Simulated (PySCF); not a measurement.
Work out the structure from these simulated measurements.

Formula: C4H4O4S.

* NMR, other nuclei: isotropic shieldings of nuclei other than C and H, by class: 41 (1 O), 84 (2 O), 101 (1 O), 232 (1 S) ppm [GIAO KT2/pcSseg-1]
* Triplet: lowest triplet excitation (Tamm–Dancoff): 3.81 eV [TDA CAM-B3LYP/def2-SVPD]
* Rotational structure: rotational constants A, B, C: 3.198, 1.090, 0.969 GHz [PBE0-D3(BJ)/def2-SVP]
* Dipole: 4.69 D [CAM-B3LYP/def2-SVPD]
* Valence photoelectron: vertical ionisation energy: 9.76 eV [ΔSCF CAM-B3LYP/def2-SVPD]
* UV, first state: lowest singlet excitation: 5.88 eV (211 nm, f = 0.297) [TDDFT CAM-B3LYP/def2-SVPD]
* 13C NMR: chemical shifts (computed TMS as zero) by class: 144.2 (1 C), 139.8 (1 C), 111.4 (1 C), 107.6 (1 C) ppm [GIAO KT2/pcSseg-1]
* XPS: S2p3/2 175.0, C1s 291.3, C1s 291.3, C1s 292.5, C1s 292.6, O1s 538.2 (×2), O1s 540.0, O1s 540.9, S1s 2484.1 eV [ΔSCF SCAN, pcX-2 on the ionised atom, pcseg-1 elsewhere, spin-free X2C, 2p3/2 from a spin–orbit splitting computed afterwards within the 2p shell]

Gas-phase values; electronic properties from PySCF, density fitting. Levels stand in brackets. The structure is a single PBE0-D3(BJ)/def2-SVP conformer in the gas phase; no vibrational or solvent corrections. Each NMR value is the plain mean over a class of atoms that symmetry, rotation or inversion makes alike.

Task: Propose a structure and show how it fits.

Result: Numbering: `[O:1]=[S:2](=[O:3])([OH:4])[c:5]1[cH:6][cH:7][cH:8][o:9]1`. 4 carbons fall into 4 classes; from least to most shielded: substituted aromatic carbon [C5] (144.2 ppm), aromatic CH next to a ring oxygen [C8] (139.8 ppm), aromatic CH carbon [C6] (111.4 ppm), aromatic CH carbon [C7] (107.6 ppm). The other shieldings belong to: 41 ppm, furan-type oxygen [O9]; 84 ppm, sulfonyl oxygen [O1/O3]; 101 ppm, hydroxyl oxygen [O4]; 232 ppm, sulfonyl sulfur [S2]. The core levels belong to: S2p3/2 175.0 eV, sulfonyl sulfur [S2]; C1s 291.3 eV, aromatic CH carbon [C7]; C1s 291.3 eV, aromatic CH carbon [C6]; C1s 292.5 eV, aromatic CH next to a ring oxygen [C8]; C1s 292.6 eV, substituted aromatic carbon [C5]; O1s 538.2 eV, sulfonyl oxygen [O1/O3]; O1s 540.0 eV, hydroxyl oxygen [O4]; O1s 540.9 eV, furan-type oxygen [O9]; S1s 2484.1 eV, sulfonyl sulfur [S2]. One atom of each topological class was ionised and stands for its class. The first electron is taken from the HOMO, whose largest Löwdin shares are 0.27 on the substituted aromatic carbon, 0.26 on the aromatic CH next to a ring oxygen, 0.16 on an aromatic CH carbon and 0.11 on an aromatic CH carbon. The optimised geometry has point group C1 and is an asymmetric top. Structure: `O=S(=O)(O)c1ccco1`. Computed isomers that give other values at the same levels: `O=S(=O)(O)c1ccoc1` (lowest singlet excitation: 6.15 eV (202 nm, f = 0.088)). The assignments are read from this structure; whether some other isomer fits the data as well wasn't checked.

Conformer computed: `[O:1]=[S:2](=[O:3])([OH:4])[c:5]1[cH:6][cH:7][cH:8][o:9]1`: O1–S2–C5–C6 -134°, H–O4–S2–O1 -15°.

Timing: 5 timed runs behind this (inputs of 13 atoms) needed 36 s to 2.8 min of wall time each (median 2.4 min), on one thread (processor not recorded). For example: KT2/pcSseg-1 NMR shielding, 36 s; PBE0-D3(BJ)/def2-SVP geometry optimisation, 2.4 min; TDDFT CAM-B3LYP/def2-SVPD (2 runs), 2.1 to 2.8 min each. This isn't a like-for-like benchmark.
